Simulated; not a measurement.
Reactions of CH$_{8}$AlBOSi (`CB(O)[SiH2][AlH2]`).

Gas-phase electronic energies from the program, PBE0-D4/def2-TZVP geometries. CBS: MP2 limit from def2 TZ/QZ plus the TZ coupled-cluster correction, frozen cores. This one scheme is used for every species, atoms too. For atomizations the MP2-based limit and the directly extrapolated one differ by several kJ/mol either way, and by 10 to 25 for some Ge, Se and Sn compounds, so smaller differences from it don't rank the levels. Functionals use def2-TZVPP. Open shells (•) are unrestricted, without spin–orbit coupling. Spin–orbit coupling would lower the free atoms: a little for Al, B, C, O, Si. Elements past krypton have def2 core potentials. For Br, Sb outer-core shells are correlated without core-valence functions, so the limit isn't a true one: a few kJ/mol of doubt a bond, and 10 to 20 or more in all where bonds break to atoms. Scalar relativity is left out up to krypton. One conformer a species, not always the lowest. Close contacts that the SMILES don't draw, and that count in the energies: O···B 1.68 Å in `BCO`.

| reaction | r2SCAN-D4 (kcal/mol) | PBE-D4 (kcal/mol) | HF/CBS(def2) (kcal/mol) | ωB97M-V (kcal/mol) |
| --- | --- | --- | --- | --- |
| `CB(O)[SiH2][AlH2]` + `C[B-]1(F)OC(C(F)(F)F)=CC(C(F)(F)F)=[O+]1` → `C[B-]1(O)OC(C(F)(F)F)=CC(C(F)(F)F)=[O+]1` + `CB(F)[SiH2][AlH2]` | 10.3 | 10.2 | 10.1 | 9.9 |
| `CB(O)[SiH2][AlH2]` + `[CH3][SbH][SH]` → `[CH3][SbH][S][AlH2]` + `CB(O)[SiH3]` | -27.2 | -24.7 | -29.7 | -28.7 |
| `CB(O)[SiH2][AlH2]` + HBr → `CB(O)Br` + `[AlH2][SiH3]` | -24.8 | -22.3 | -29.8 | -25.8 |
| `CB(O)[SiH2][AlH2]` + H₂ → `CBO` + `[AlH2][SiH3]` | -6.1 | -4.4 | -17.5 | -8.9 |
| `CB(O)[SiH2][AlH2]` → `[CH3][Al]([SiH3])[BH]O` | 9.4 | 8.8 | 8.6 | 8.1 |
| `CB(O)[SiH2][AlH2]` + `BCO` → `BCO[SiH2][AlH2]` + `CBO` | -17.2 | -13.1 | -33.9 | -20.0 |
| `CB(O)[SiH2][AlH2]` + HCl → `[AlH2][SiH2]Cl` + `CBO` | -23.1 | -20.6 | -31.6 | -25.4 |
| `CB(O)[SiH2][AlH2]` → `[BH2][AlH][O][SiH2]C` | -15.6 | -8.2 | -30.7 | -19.3 |
| `CB(O)[SiH2][AlH2]` → Al• + B• + C• + 8 H• + O• + Si• | 1057.1 | 1059.5 | 796.7 | 1053.2 |
| `CB(O)[SiH2][AlH2]` + H₂O → `CB(O)O` + `[AlH2][SiH3]` | -32.2 | -28.8 | -40.2 | -33.7 |

Task: Give the CCSD(T)/CBS values in the same order. (Best estimate.)

Result: The calculation gave: 10.0, -28.6, -25.4, -8.0, 7.7, -19.9, -24.5, -19.9, 1050.9, -31.7 kcal/mol.

Largest T1 diagnostic: 0.018, for Al•.

Wall-clock times of runs on species here (2 to 21 atoms): PBE-D4/def2-TZVPP single point (20 runs), 0.1 to 5 s each on 2 to 11 threads, plus one NVIDIA H100 GPU for 2 of the runs; r2SCAN-D4/def2-TZVPP single point (20 runs), 0.2 to 7 s each on 2 to 11 threads, plus one NVIDIA H100 GPU for 2 of the runs; PBE0-D4/def2-TZVP relaxation (20 runs), 0.15 s to 3.3 min each on 2 to 11 threads, plus one NVIDIA H100 GPU for 2 of the runs; CCSD(T)/def2-TZVPP single point (20 runs), 0.1 s to 4.9 min each on 2 to 11 threads, plus one NVIDIA H100 GPU for 3 of the runs. They ran on various AMD EPYC, Arm Neoverse and Intel Xeon processors (where recorded). Some hosts and some GPUs were shared, and the program was a development build.
